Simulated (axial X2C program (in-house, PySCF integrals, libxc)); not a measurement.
# AtC⁻ at several levels of theory

All values were computed with an in-house all-electron X2C program for linear molecules (integrals from PySCF). Spin-free means the one-electron spin-free X2C Hamiltonian; two-component (2c) means X2C with spin–orbit coupling and atomic mean-field two-electron Coulomb and Gaunt terms, so the difference of the two also holds small scalar two-electron terms. Basis: At dyall-acv3z [13s15p11d6f1g], C dyall-av3z [8s7p3d2f] (cores contracted in-house); Gaussian nuclei, density fitting, unrestricted open shells. Masses: At 209.987 u, C 12.000 u.

State, spin-free: M_S = 1, Λ = 0 (beyond evenly filled blocks: π+α, π-α); electrons by block: σα: 17, σβ: 17, π+α: 10, π+β: 9, π-α: 10, π-β: 9, δ+α: 4, δ+β: 4, δ-α: 4, δ-β: 4, φ+α: 1, φ+β: 1, φ-α: 1, φ-β: 1. Fragments: At- + C.

State, 2c: Ω = 1 (⟨Sz⟩ = 1.00, ⟨Lz⟩ = 0.00 at PBE0); electrons by block: 1/2: 26, -1/2: 27, 3/2: 14, -3/2: 13, 5/2: 5, -5/2: 5, 7/2: 1, -7/2: 1. Fragments: At- + C.

```tsv
Hamiltonian	level	Re (Å)	ωe (cm⁻¹)	Be (cm⁻¹)	De (eV)	D0 (eV)	k (mdyn/Å)	μ (D)
spin-free	PBE0	2.334	378.9	0.2726	1.64	1.61	0.96	-5.04
spin-free	MP2	2.328	394.2	0.2741	1.32	1.29	1.04	n/a
spin-free	CCSD	2.371	357.4	0.2641	1.22	1.20	0.854	n/a
spin-free	CCSD(T)	2.365	367.9	0.2654	1.33	1.31	0.905	n/a
spin-free	PBEsol	2.306	401.9	0.2793	2.11	2.09	1.08	-5.29
2c	PBE0	2.359	363.4	0.2669	1.66	1.64	0.883	-5.14
2c	MP2	2.350	377.5	0.2689	1.34	1.31	0.953	n/a
2c	CCSD	2.395	345.2	0.259	1.24	1.22	0.797	n/a
2c	PBEsol	2.331	382.9	0.2732	2.14	2.11	0.981	-5.38
```

Correlated methods: 12 electrons correlated (number of frozen shells: At 5 s, 4 p, 3 d, 1 f; C 1 s), 266 virtual spin orbitals or spinors in MP2, 90 natural virtuals in coupled cluster.

Dipoles are positive if C is the positive end and refer to the centre of mass.

One determinant describes the state; a PBE0 search over occupations chose it and may have missed a lower one. Dissociation energies refer to the lowest single-determinant-based atoms at the same level and basis. Density functionals use the spin component along the axis (collinear). Coupled cluster ran in a truncated set of natural virtual spinors; the MP2 energy of the rest was added. (T) has no such correction and the atoms are truncated less, which lowers De at CCSD(T) by a hundredth of an eV or more. In 2c an atomic determinant is not the ground J level, so De misses part of the atomic spin–orbit lowering. This holds for PBE0, MP2, CCSD, PBEsol. Without a current term, density functionals place determinants with orbital angular momentum somewhat too high. With several unpaired electrons one determinant need not be a pure state. Open-shell Ω = 0 determinants with evenly filled partner blocks cannot be reached by this program, so the Ω shown need not be the lowest component. This is the Ω = 1 component of a π² triplet; the 0⁺ component is not one determinant and can lie lowest. The highest occupied level of some functionals is positive through self-interaction error; at Hartree–Fock it is bound. With the outer-core shells frozen, correlated bond lengths of heavy atoms tend to come out a few hundredths of an ångström too long.

No reliable constants came from CCSD(T) (2c), HF (2c), HF (spin-free): no minimum in range, unconverged points, a curve that is not smooth, a change of character along it, or the two Hamiltonians disagreeing along it.

Rough cost a point (2c) on 1 thread(s) of a shared host, integrals apart: PBE0 2.8 s, PBEsol 0.9 s.

The whole task took 4.4 min on 1 thread of Arm Neoverse V1, on a shared host.
